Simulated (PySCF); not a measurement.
# Electric field gradients and quadrupole coupling constants

Compound: (H2In-mu-SMe)2, C2H10In2S2.
Z-matrix (Å and degrees, PBE0-D3(BJ)/def2-SVP geometry), rows numbered from 1:
```
In
H   1  1.7224
H   1  1.7226  2  133.57
S   1  2.6058  2  103.33  3   132.77
C   4  1.8252  1  101.30  2     6.51
In  4  2.6023  1   87.50  2   107.30
H   6  1.7218  4  103.75  1  -108.02
H   6  1.7229  4  108.23  1   105.94
S   1  2.6025  2  107.91  3  -130.15
C   9  1.8273  1  102.21  2   154.97
H   5  1.0982  4  108.77  1   160.78
H   5  1.0980  4  111.98  1    39.92
H   5  1.0978  4  108.48  1   -80.76
H  10  1.0985  9  111.05  1    91.74
H  10  1.0981  9  110.12  1   -29.40
H  10  1.0980  9  107.90  1  -148.61
```

Field gradients from the PBE0/pcSseg-1 (def2-TZVP on In) density (PySCF, non-relativistic but for the core potentials past Kr), principal values in atomic units, ordered |Vxx| ≤ |Vyy| ≤ |Vzz|:

```tsv
atom	Vxx	Vyy	Vzz
S4	-0.6439	-1.1763	1.8202
S9	-0.6818	-1.1477	1.8295
```

Find the asymmetry η = (Vxx − Vyy)/Vzz and the couplings χ = eQV/h (234.96 MHz × Q in barn × V in au), with Q(33S) = −0.0678 b.

```csv
atom,environment,nucleus,η,χzz (MHz),χxx (MHz),χyy (MHz)
S4,sulfur bonded to C and 2 In,33S,0.29,-29.00,10.26,18.74
S9,sulfur bonded to C and 2 In,33S,0.25,-29.15,10.86,18.28
```

What is Vzz at S4 in SI units (1 au = 9.71736 × 10²¹ V/m²)?

1.8202 au = 17.687 × 10²¹ V/m².

Were the hydrogens deuterons (Q(2H) = 0.00286 b), χzz would run from 64 kHz (H8, H3, H2 and H7) to 197 kHz (H13, H16 and H11).

Geometry: PBE0-D3(BJ)/def2-SVP, one conformer, isolated molecule. Atoms past krypton carry effective core potentials; spin–orbit coupling is left out. A larger basis could move these couplings by a tenth or more.

These values come from a run that also computed NMR shieldings. Hardware: one thread of an AMD EPYC (shared host). Cost: 2.2 min wall (grids of density and orbitals included), 1.3 GiB resident at most.
